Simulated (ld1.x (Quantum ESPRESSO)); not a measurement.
francium (Fr): PAW pseudisation with PBEsol, scalar-relativistic reference atom.

francium (Fr), PAW, made with ld1.x (Quantum ESPRESSO) 7.5 (PBEsol, scalar-relativistic). Core [Rn], reference 6d0 7s0 7p1. Waves: 7s (bound, empty): rcut 3.00, rcutus 4.15 bohr; 7s channel at 2.35 Ry: rcut 3.00, rcutus 4.15 bohr; 7p (bound): rcut 2.95, rcutus 4.15 bohr; 7p channel at 0.95 Ry: rcut 2.95, rcutus 4.15 bohr; 6d (bound, empty): rcut 3.20, rcutus 3.90 bohr; 6d channel at 2.95 Ry: rcut 3.20, rcutus 3.90 bohr. Local part: all-electron potential smoothed inside 4.05 bohr (lloc = -1). Core correction: Bessel-smoothed model core inside 3.60 bohr. Augmentation charge: PSQ, radius 2.10 bohr.

All-electron outer shells of the reference configuration (PBEsol, scalar-relativistic, ld1.x):

| shell | level (eV) | outermost node (bohr) | outermost maximum (bohr) |
| --- | --- | --- | --- |
| 6s | -30.05 | 0.88 | 1.58 |
| 6p | -13.71 | 1.01 | 1.93 |
| 7s | -2.88 | 2.11 | 4.41 |
| 7p | -1.26 | 2.77 | 7.18 |
| 6d | -0.99 | 1.28 | 3.57 |

Does the generator finish with these settings?

No. ld1.x (Quantum ESPRESSO) 7.5 stopped with "compute_chi: n is too large": near the origin the numerical χ = (ε − T − V_loc)φ did not join its small-r series within 0.05 bohr.

Run time: the calculation behind this lasted 0.13 s of wall time on one thread (processor not recorded).
